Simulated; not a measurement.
All-electron atom: In I in [Kr] 4d10 5s2 5p1. Calculated with a radial shooting solver on a logarithmic mesh with Libxc functionals: scalar-relativistic Kohn-Sham, exchange-only B88, spin-unpolarised, spherical densities, finite nucleus; Fermi nuclear charge, rms radius 4.6156 fm.

Local quantities along the radius. ELF = 1/(1 + alpha^2) is the electron localisation function; alpha = (tau - tau_W)/tau_unif compares the Pauli kinetic energy density with that of the uniform gas; 4 pi r^2 rho is in e/bohr. tau is taken from the large components.

r (bohr)    ELF    alpha  4 pi r^2 rho
0.001387  0.999  0.02292         2.579
0.001865  0.999  0.02350         4.278
0.002528  0.999  0.02497         7.072
0.003426  0.999  0.02772         11.42
0.004643  0.999  0.03247         17.88
0.006242  0.998  0.04043         26.57
0.00846   0.997  0.05519         37.74
0.01147   0.993  0.08421         49.74
0.01554   0.979   0.1478         59.45
0.02089   0.919   0.2972         63.08
0.02831   0.685   0.6781         59.68
0.03837   0.364    1.323         54.63
0.05201   0.358    1.339         58.39
0.06992   0.622   0.7792         72.31
0.09476   0.758   0.5647         80.33
0.1284    0.567   0.8747         67.72
0.1741    0.310    1.491         54.94
0.234     0.571   0.8660         62.48
0.3171    0.770   0.5469         61.09
0.4298    0.492    1.016         33.87
0.5825    0.209    1.948         19.15
0.7832    0.698   0.6579         21.89
1.061     0.721   0.6222         17.09
1.439     0.446    1.115         7.959
1.95      0.260    1.687         3.225
2.621     0.359    1.335         1.533
3.552     0.458    1.088        0.6860
4.814     0.228    1.842        0.2415
6.525     0.057    4.062       0.06483
8.772     0.012    9.067       0.01289
11.89     0.001    29.91      0.001385

On this mesh the ELF has minima near r = 0.045, 0.17, 0.58, 1.9 bohr, which separate the shells, and maxima near 0.095 (0.76), 0.32 (0.77), 0.91 (0.76), 3.6 (0.46).

Self-consistent cycle (total energy in hartree, residual of the potential): 1: -5879.126357, 3e+00; 2: -5879.440284, 2e+00; 3: -5879.619666, 3e-01; 4: -5879.631110, 3e-02; 5: -5879.631056, 9e-03; 6: -5879.630846, 9e-03; 7: -5879.630859, 3e-03; 8: -5879.630859, 1e-03; 9: -5879.630859, 3e-04; 10: -5879.630859, 2e-04; 11: -5879.630859, 2e-05; 12: -5879.630859, 5e-07; 13: -5879.630859, 1e-07; 14: -5879.630859, 2e-08; 15: -5879.630859, 2e-08; 16: -5879.630859, 1e-09.

The calculation behind this needed 0.17 s on one thread of Arm Neoverse N1. The host was shared, so the time is rough.
